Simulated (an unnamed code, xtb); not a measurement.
One start relaxed at several levels (xtb for GFN2-xTB, else the unnamed code in def2-TZVPD; the unnamed code runs restricted): [tetrachloroaluminate]− (intended: SMILES [Cl][Al-]([Cl])([Cl])[Cl]), bond Al2-Cl5 stretched by 1.4 A.

```xyz
5

Cl    -0.1190    -2.2264    -0.0019
Al    -0.2206    -0.1193    -0.1284
Cl    -1.9792     0.5632     0.8286
Cl    -0.2560     0.4793    -2.1573
Cl     2.5747     1.3035     1.4592
```
Charge -1, spin multiplicity 1.

Bonds are judged by distance (1.2 times the sum of covalent radii, 1.32 for bridging hydrogen, 1.5 where pieces are held stiffly; atoms across a flat four-ring of two O, N, S or halogen bridges, and doubly bridged s-block atoms, are not joined).

```tsv
level	first stationary point	lowering from it (kcal/mol)	final structure	point group	Al–Cl bonds (Å)	lowest mode (cm⁻¹)	rough cost (core-s, shared machine)
GFN2-xTB	minimum	0.0	same bonds	Td	2.114	90	-
PBE	minimum	0.0	same bonds	Td	2.174	105	200
PBE0	minimum	0.0	same bonds	Td	2.157	109	400
```
